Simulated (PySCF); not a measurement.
Caution: the highest occupied level lies above zero, so the state may not be bound. This triplet is an excited state, 1.20 eV above the relaxed singlet at the level B3LYP-D3(BJ)/def2-TZVPD // B3LYP-D3(BJ)/def2-SVPD (PySCF).

B3LYP has the VWN-RPA correlation part, as in Gaussian. 

## CH₃BF, SMILES `C[B-]F` (excited triplet) (charge -1, multiplicity 3)

Level of theory: PySCF with B3LYP-D3(BJ)/def2-TZVPD // B3LYP-D3(BJ)/def2-SVPD.

highest occupied spin orbital: 2.77 eV
total energy: -164.6368 Ha
cost: around 50 core-seconds (rough)

```xyz
6

C     -0.4768    -0.0168    -0.0339
B      1.0054    -0.5663    -0.2482
F      2.1136     0.2045     0.2194
H     -0.6719     0.9685    -0.5292
H     -0.7543     0.1342     1.0405
H     -1.2161    -0.7242    -0.4486
```
Charge -1, spin multiplicity 3.
